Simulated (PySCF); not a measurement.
# Si2GeH9NO2

Si2GeH9NO2 is a small molecule, neutral, singlet. The structure, one conformer, was relaxed in the gas phase by PBE0-D3(BJ)/def2-SVP. No frequency run checks that it is a minimum.

SMILES: [OH][Ge]([OH])([SiH3])[NH][SiH3]

```xyz
15

Ge   -0.285    0.941   -0.215
Si   -1.848   -0.328    1.060
N     1.281    0.050   -0.527
Si    1.727   -1.560   -0.052
O    -0.969    1.509   -1.763
O     0.094    2.482    0.580
H    -1.267   -0.702    2.382
H    -3.048    0.537    1.260
H    -2.246   -1.560    0.317
H     2.029    0.665   -0.842
H     2.177   -2.395   -1.211
H     2.822   -1.586    0.968
H     0.502   -2.186    0.534
H    -0.809    0.894   -2.487
H    -0.168    3.216    0.011
```
Atoms count from 1 in this order.

Shieldings: GIAO PBE0/pcSseg-1. Shifts are against computed references at the same level: H TMS (σ 31.27 ppm), Si TMS (σ 352.0 ppm). Core levels by delta-SCF with SCAN, pcX-2 on the ionised atom and pcseg-1 elsewhere, spin-free X2C (2p3/2 is the spin-free 2p value less a third of a first-order spin-orbit splitting); from the vacuum level, for chosen atoms.

Give the NMR and core-level values of the distinct atoms.


```
      atoms          bonded to  σ (ppm)  δ (ppm)  core level (eV)
        Ge1   1 N + 2 O + 1 Si   1262.6        -                -
        Si2         1 Ge + 3 H    457.6   -105.6     2p3/2 106.81
         N3  1 Ge + 1 Si + 1 H    225.1        -        1s 404.06
        Si4          1 N + 3 H    406.9    -54.9     2p3/2 107.03
         O5         1 Ge + 1 H    262.0        -        1s 537.76
         O6         1 Ge + 1 H    276.2        -        1s 537.75
   H7 H8 H9               1 Si    27.55     3.72                -
        H10                1 N    30.92     0.35                -
H11 H12 H13               1 Si    26.59     4.68                -
        H14                1 O    30.47     0.79                -
        H15                1 O    30.26     1.00                -
```

Values are those of this one static structure, with the three H of a rotating XH3 group averaged; atoms that internal rotation interchanges would show their mean in an NMR spectrum.

By CAM-B3LYP/def2-SVPD (TDDFT singlets, Tamm-Dancoff triplets, ionisation by delta-SCF), where does absorption start, and what does vertical ionisation take?

The lowest singlet lies at 6.38 eV (f 0.020), the strongest of the first 6 at 6.94 eV (f 0.112), the lowest triplet at 5.98 eV; vertical ionisation takes 9.65 eV.

Shieldings and excitations lack spin-orbit coupling, which matters at and next to atoms heavier than Zn.

The 3 runs behind this took 5 min in all, one thread each of Arm Neoverse V1 on a shared host, launched as `OMP_NUM_THREADS=1 python cluster_run.py task.json out`.
